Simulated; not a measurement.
Someone proposes this structure and relaxes it. CH8Si3 (intended: SMILES C1[SiH2][SiH2][SiH2]1), positions of C1 and Si2 exchanged.

```xyz
12

C      0.8643    -1.1574     0.0537
Si     0.7126     0.4450     1.0250
Si    -0.8426    -0.5262    -1.2120
Si    -0.7378     1.2364     0.1282
H      1.6291     1.0616     0.9235
H      0.4642     0.2457     2.0876
H      2.1236    -1.2223    -0.7022
H      0.5413    -2.3305     0.8789
H     -0.4471    -0.2184    -2.5942
H     -2.0479    -1.3396    -0.9945
H     -0.3388     2.4570    -0.5876
H     -1.9210     1.3487     0.9935
```
Charge 0, spin multiplicity 1.

What does the optimisation end at, by PBE0/def2-TZVP, restricted as run?

After 10 energy evaluations the energy has fallen by 241.1 kcal/mol and it is the intended molecule with like atoms exchanged. Against the start: Newly counted as bonds: C1–H7 (1.47 → 1.09 Å), C1–H8 (1.47 → 1.09 Å). The end point (C2v): first-order saddle, 86i cm⁻¹. The lowest imaginary mode moves mainly H8, H7, H10, H5, H6. The symmetry of the start probably held the run here.
Followed downhill from there, the structure relaxes by a further 1.08 kcal/mol and now the bonds are those of the previous point (now against before: another conformation, Si–C–Si–Si torsions 25° against 0°). The end point (Cs): minimum.

Final geometry:
Bonds (Å): C1–Si2 1.899, C1–Si3 1.899, C1–H7 1.091, C1–H8 1.096, Si2–Si4 2.351, Si2–H5 1.490, Si2–H6 1.490, Si3–Si4 2.351, Si3–H9 1.490, Si3–H10 1.490, Si4–H11 1.486, Si4–H12 1.490; angles (°): Si2–C1–Si3 97.3, Si2–C1–H7 116.8, Si2–C1–H8 108.5, Si3–C1–H7 116.8, Si3–C1–H8 108.5, H7–C1–H8 108.3, C1–Si2–Si4 89.3, C1–Si2–H5 110.2, C1–Si2–H6 115.6, Si4–Si2–H5 110.5, Si4–Si2–H6 121.6, H5–Si2–H6 108.4, C1–Si3–Si4 89.3, C1–Si3–H9 110.2, C1–Si3–H10 115.6, Si4–Si3–H9 110.5, Si4–Si3–H10 121.6, H9–Si3–H10 108.4, Si2–Si4–Si3 74.6, Si2–Si4–H11 121.9, Si2–Si4–H12 112.4, Si3–Si4–H11 121.9, Si3–Si4–H12 112.4, H11–Si4–H12 109.7.

Bonds are judged by distance (1.2 times the sum of covalent radii, 1.32 for bridging hydrogen, 1.5 where pieces are held stiffly; atoms across a flat four-ring of two O, N, S or halogen bridges, and doubly bridged s-block atoms, are not joined).
